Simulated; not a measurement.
All-electron atom: the radium ion Ra22+ in [Kr] 4d10 4f14 5s2 5p4.

Calculated with a radial shooting solver on a logarithmic mesh with Libxc functionals: scalar-relativistic Kohn-Sham, LB94 model potential, spin-polarised, spherical densities, finite nucleus; open shells are filled with parallel spins first (spin-orbit coupling, left out, can overturn this in heavy ions); Fermi nuclear charge, rms radius 5.7211 fm.

Energy parts (Ry):
part                    energy
kinetic             57410.9657
electron-nucleus  -122216.9598
Hartree             16078.4329
(The LB94 potential has no energy functional, so no total or exchange-correlation energy is given.)

Orbitals (lengths in bohr, moments of r in powers of bohr):
orbital  occ.  eigenvalue (Ry)  <1/r>
1s up       1        -7716.515  113.6
1s down     1        -7716.512  113.6
2s up       1        -1452.135  26.76
2s down     1        -1452.110  26.76
2p up       3        -1230.894  22.87
2p down     3        -1230.859  22.87
3s up       1        -389.7275  9.896
3s down     1        -389.6994  9.895
3p up       3        -327.5215  8.795
3p down     3        -327.4943  8.795
3d up       5        -269.7190  8.208
3d down     5        -269.6968  8.207
4s up       1        -123.9273  4.307
4s down     1        -123.8975  4.305
4p up       3        -103.5310  3.834
4p down     3        -103.5148  3.831
4d up       5        -81.68939  3.477
4d down     5        -81.68607  3.474
4f up       7        -58.09673  3.152
4f down     7        -58.09571  3.150
5s up       1        -53.28377  2.045
5s down     1        -53.27366  2.053
5p up       3        -46.32472  1.832
5p down     1        -46.26729  1.841

The highest occupied level is 5p down at -629.50 eV. Spin moment in Bohr magnetons: 2. Summed over all electrons, <r^2> = 9.219 bohr^2, which gives a Langevin (diamagnetic) susceptibility term of -7.3 x 10^-6 cm^3/mol. The spin density at the nucleus is -30.87 e/bohr^3 (1s -12.04, 2s 12.87, 3s 7.30, 4s 13.66, 5s -52.66).

Cost: the calculation behind this took 0.43 s (wall time) on one thread (processor not recorded).
